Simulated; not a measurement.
Reaction (ligand exchange at the Si–C bond): `C#CC[SiH3]` + NH₃ → `N[SiH3]` + `C#CC`

Calculated with an electronic-structure code (gas phase, PBE0-D4/def2-TZVP geometries, no zero-point term in ΔE). CBS: MP2 limit from def2 TZ/QZ plus the TZ coupled-cluster correction, frozen cores. This one scheme is used for every species. DFT in def2-TZVPP. HSE06 is defined as in plane-wave codes.

```csv
level,ΔE (kJ/mol)
LDA (SPW92),-42.6
B2PLYP,-50.6
r2SCAN,-46.9
r2SCANh,-47.5
HSE06,-45.1
CAM-B3LYP,-54.3
MP2/def2-TZVPP,-45.5
SCS-MP2/def2-TZVPP,-48.9
```

(1) What does CCSD(T)/CBS give? (Best estimate.)

Largest T1 diagnostic among the species: 0.012.

Answers

(1) The program gave: -45.6 kJ/mol. The listed levels differ from it by 3.0, -5.0, -1.3, -1.9, 0.5, -8.7, 0.1, -3.3 kJ/mol.

In def2-TZVPP, CCSD(T) changes the Hartree–Fock value by +16.0 kJ/mol (the triples alone add +2.5 kJ/mol) and MP2 changes it by +16.0 kJ/mol. From BLYP to BHLYP (50 % exact exchange), in def2-TZVPP and without D4, ΔE moves by −5.4 kJ/mol. The D4 term adds +4.8 kJ/mol with B3LYP and +2.8 kJ/mol with PBE0; it sums over pairs of atoms, weighted by their polarisabilities, and B3LYP, whose exchange is more repulsive, gets the larger term.

B3LYP here is the variant with VWN-RPA as its local correlation; programs differ in this.

CCSD(T)/CBS has its own doubt, a few kJ/mol and more with outer-core shells, so smaller differences from it don't rank the levels.

Wall-clock times of runs on species here (4 to 10 atoms): PBE0-D4/def2-TZVPP single point (4 runs), 0.46 to 2.4 s each; PBE0-D4/def2-TZVP relaxation (4 runs), 2.4 to 17 s each; CCSD(T)/def2-TZVPP single point (4 runs), 1.6 to 52 s each; PBE0-D4/def2-TZVP vibrational analysis (4 runs), 7.5 s to 1.9 min each. They ran on 2 to 4 threads of various AMD EPYC and Arm Neoverse processors. The hosts were shared, and the program was a development build.
